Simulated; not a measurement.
The same path of CH5FOSi (9 atoms, charge 0, multiplicity 1) was run twice with different band settings. Lost on the way: Si1–H7. Made: O2–H7.

Method: RHF/def2-SVP.

Relaxed end points:

```xyz
9
Properties=species:S:1:pos:R:3
Si 0.397 0.036 -0.046
O 0.638 -0.315 1.524
C -0.272 -0.409 2.580
H -0.935 -1.267 2.452
H 0.284 -0.533 3.507
H -0.882 0.495 2.661
H 1.698 0.037 -0.719
H -0.335 1.305 -0.204
F -0.524 -1.099 -0.719
```

```xyz
9
Properties=species:S:1:pos:R:3
Si 0.160 0.298 -0.700
O 0.821 -0.107 1.206
C -0.052 -0.410 2.287
H -0.485 -1.399 2.159
H 0.500 -0.347 3.223
H -0.838 0.337 2.273
H 1.599 -0.648 1.211
H -0.662 1.424 -0.096
F -0.972 -0.896 -0.527
```

Common settings: movable images 5; climbing image yes; spring 5.0 eV/Å²; optimiser quadratic models (default); force threshold 0.05 eV/Å; iteration limit 60; end points relaxed.

| run | start path |
| --- | --- |
| 1 | through a guess of the saddle point |
| 2 | straight line |

Problem. What does each run give, and how far can it be trusted?

Solution. Run 1: converged after 37 iterations, highest image 4.327 eV above the first end. The profile has 2 maxima (images 1, 4) with wells between them (image 2): this band takes more than one step, which may be the mechanism or a detour left from its start path. Neighbouring images differ by up to 4.3 eV, so the band resolves the path poorly. A vibrational analysis at the climbing image gives one clearly imaginary mode, 2086i cm⁻¹: a first-order saddle point.
Run 2: converged after 39 iterations, highest image 4.326 eV above the first end. The profile has 2 maxima (images 2, 4) with wells between them (image 3): this band takes more than one step, which may be the mechanism or a detour left from its start path. Neighbouring images differ by up to 4.3 eV, so the band resolves the path poorly. Another band between the same ends (5 images) ends at a top of the same energy, where a vibrational analysis finds 1 clearly imaginary mode.
The orbitals stay closed-shell, which can raise the energy where a bond breaks towards radicals; this wasn't checked here.

Timing: 5 timed runs behind this needed 19 s to 3.3 min of wall time each (median 46 s), on one thread of Arm Neoverse V2. Launch command: `dft run input.yaml --threads 1 --pin off --max-ram 2048MiB --backend cpu --events-out ev --progress --plain --runs-dir out`. The hosts were shared, so the times are rough. The program was a development build.
